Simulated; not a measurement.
Pb4+, configuration [Xe] 4f14 5d10 (the NIST ground configuration). Calculated with a radial shooting solver on a logarithmic mesh with Libxc functionals: scalar-relativistic Kohn-Sham, PBE, spin-polarised, spherical densities, finite nucleus; Fermi nuclear charge, rms radius 5.5012 fm.

Radial electron density D(r) = 4 pi r^2 rho(r):

| r (bohr) | D(r) (e/bohr) |
|---|---|
| 0.0008095 | 9.097 |
| 0.0009349 | 11.23 |
| 0.001071 | 13.66 |
| 0.001237 | 16.75 |
| 0.001417 | 20.22 |
| 0.001637 | 24.56 |
| 0.001875 | 29.36 |
| 0.002165 | 35.24 |
| 0.002481 | 41.58 |
| 0.002865 | 49.14 |
| 0.003283 | 57.01 |
| 0.003791 | 65.99 |
| 0.004343 | 74.88 |
| 0.005016 | 84.39 |
| 0.005747 | 93.05 |
| 0.006637 | 101.3 |
| 0.007604 | 107.7 |
| 0.008781 | 112.5 |
| 0.01006 | 114.6 |
| 0.01162 | 114.2 |
| 0.01331 | 111.6 |
| 0.01537 | 107.4 |
| 0.01761 | 103.6 |
| 0.02034 | 101.5 |
| 0.0233 | 103.2 |
| 0.02691 | 110.0 |
| 0.03083 | 120.9 |
| 0.03561 | 135.1 |
| 0.0408 | 147.5 |
| 0.04712 | 155.0 |
| 0.05398 | 153.9 |
| 0.06234 | 144.6 |
| 0.07142 | 132.3 |
| 0.08249 | 122.8 |
| 0.0945 | 122.8 |
| 0.1091 | 132.1 |
| 0.125 | 142.7 |
| 0.1444 | 145.0 |
| 0.1654 | 132.8 |
| 0.1911 | 109.3 |
| 0.2189 | 89.32 |
| 0.2528 | 82.02 |
| 0.2896 | 88.11 |
| 0.3345 | 96.79 |
| 0.3832 | 95.36 |
| 0.4426 | 80.35 |
| 0.5071 | 59.93 |
| 0.5856 | 41.41 |
| 0.6709 | 31.33 |
| 0.7748 | 26.97 |
| 0.8877 | 24.78 |
| 1.025 | 21.42 |
| 1.175 | 16.84 |
| 1.356 | 11.55 |
| 1.554 | 7.218 |
| 1.795 | 3.874 |
| 2.056 | 1.895 |
| 2.375 | 0.7631 |
| 2.721 | 0.2724 |
| 3.142 | 0.07326 |
| 3.6 | 0.01647 |
| 4.157 | 0.002486 |

D(r) has 4 maxima, at r = 0.0106, 0.0494, 0.138, 0.354 bohr, and minima at 0.0207, 0.0886, 0.251 bohr, inside which lie 1.88, 11.02, 30.06 electrons.

The run behind this took 0.36 s of wall time on one thread (processor not recorded).
